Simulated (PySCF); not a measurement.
**`[C@@H](C#CB)(C)Br`, C4H6BBr: shieldings with and without spin–orbit coupling**

Geometry:
```csv
atom,x (Å),y (Å),z (Å)
B1,3.641,1.020,-1.086
C2,2.243,0.483,-0.958
C3,1.106,0.040,-0.854
C4,-0.244,-0.453,-0.750
C5,-1.273,0.650,-0.558
Br6,-0.394,-1.770,0.720
H7,3.914,1.789,-1.976
H8,4.491,0.682,-0.299
H9,-0.475,-1.048,-1.647
H10,-2.280,0.220,-0.490
H11,-1.233,1.342,-1.414
H12,-1.066,1.216,0.361
```

Method: GIAO shieldings at PBE0/pcJ-1 (dyall-v2z on Br), gas phase, finite nuclei, structure from PBE0-D3(BJ)/def2-SVP; PySCF integrals, density fitting.

Equivalent atoms are averaged.

Isotropic shieldings, Schrödinger Hamiltonian:
```
      atoms  σ (ppm)
        Br6     1930
         C2     76.8
         C3     23.0
         C4    139.1
         C5    156.5
         B1     31.7
      H7/H8    24.54
         H9    26.51
H10/H11/H12    29.61
```

**Question.** How do these values change with scalar relativity and with spin–orbit coupling?

**Answer.** 
```
      atoms  place against the nearest atom past Zn  scalar change  spin change  σ, full (ppm)
        Br6                                  itself            -27         +338           2240
         C2                            3 bonds away           -0.2         +1.7           78.2
         C3                            2 bonds away           -0.1         +1.4           24.3
         C4                                  bonded           -1.1        +16.3          154.2
         C5                            2 bonds away            0.0         +1.2          157.6
         B1                            4 bonds away           +0.1         +0.6           32.5
      H7/H8                            5 bonds away           0.00        -0.02          24.52
         H9                            2 bonds away          -0.02        -0.04          26.46
H10/H11/H12                            3 bonds away          -0.01        -0.09          29.50
```

Scalar change: spin-free X2C less non-relativistic. Spin change: spin–orbit X2C less spin-free X2C; at a heavy nucleus it also holds the spin-dependent field terms, which shield all compounds of the element alike (a few ppm at F already). Among H and C the largest spin change is at C4 (bonded): shielded by 16.3 ppm, so its chemical shift falls against a spin-free estimate.

**Question.** How much does spin–orbit coupling lower the total energy, and what happens to the HOMO–LUMO gap?

**Answer.** With screened-nuclear spin–orbit coupling the energy falls by 2.1 eV, nearly all of it in the cores of the heavy atoms; the gap goes from 5.29 to 5.26 eV.

Cost: 3 timed runs behind this (PBE0/pcJ-1 Br:dyall-v2z NMR shielding; inputs of 12 atoms) needed 64 s to 3.4 min of wall time each, on one thread of Arm Neoverse V1. The hosts were shared with other jobs.
